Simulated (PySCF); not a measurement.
## Computed vibrations of AcOCl

AcOCl (singlet). PySCF 2.14.0, RKS PBE0, Ac Stuttgart RSC 1997 with ECP60, O def2-SVP, Cl def2-SVP; non-relativistic Hamiltonian with scalar-relativistic core potentials where named; density fitting; no spin-orbit coupling. Central differences of gradients.

```xyz
3

Ac    0.2030    0.0000   -0.2376
O     1.8114    0.0000    0.8670
Cl   -2.1465    0.0000    1.1460
```

Run from Python with OMP_NUM_THREADS=2. Where DIIS fails, smearing, a level shift and second-order steps follow.
It took 38 s on 2 threads of AMD EPYC 9R45 96-Core Processor (Zen 5) (shared host).

(1) What are the harmonic wavenumbers and infrared intensities?

(2) Is this a minimum?

## Answers

(1) Modes are labelled in Cs; negative numbers are unstable modes, those under 60 cm⁻¹ near the noise; a finer grid moves soft modes by up to 10 cm⁻¹.
```json
{"cm⁻¹": "115", "km/mol": "28.3", "symmetry": "a'"}
{"cm⁻¹": "289", "km/mol": "67.2", "symmetry": "a'"}
{"cm⁻¹": "777", "km/mol": "204.2", "symmetry": "a'"}
```

(2) Yes. Ideal gas at 298.15 K and 1 bar: S = 310.2 J/(mol K), Cp = 51.3 J/(mol K), H − H(0 K) = 13.1 kJ/mol (rigid rotor, harmonic modes, spin degeneracy alone).
